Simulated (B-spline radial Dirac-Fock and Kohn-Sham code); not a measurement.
# Cf⁹⁰⁺: eigenvalues, ΔSCF and the reference

System: Cf⁹⁰⁺ in the configuration [He] 2s2 2p4.

The density-functional columns are spherical, spin-unpolarised Dirac-Kohn-Sham results without Breit or QED terms: −ε is minus the orbital energy of the initial state and ΔSCF the difference of two total energies. The reference in the last column comes from relaxed Dirac-Fock hole states (ΔSCF) with Breit and QED corrections and a finite nucleus. All numbers are from a B-spline atomic structure program, in eV; a selection of levels is shown. The Kohn-Sham columns are given as differences from the reference. For the 1s level of heavy atoms much of the gap between ΔSCF and the reference is the Breit and QED part, -856.4 eV here; for other levels the error of the functional can be larger.

```csv
level,LDA −ε − DF,LDA ΔSCF − DF,Dirac-Fock
1s,-56.2,+885.4,146191.4
2s,-152.4,+81.3,36071.4
2p,-159.5,+90.9,31827.9
```

Values without a named source are computed, but for edge energies of neutral atoms, which are taken from tables.
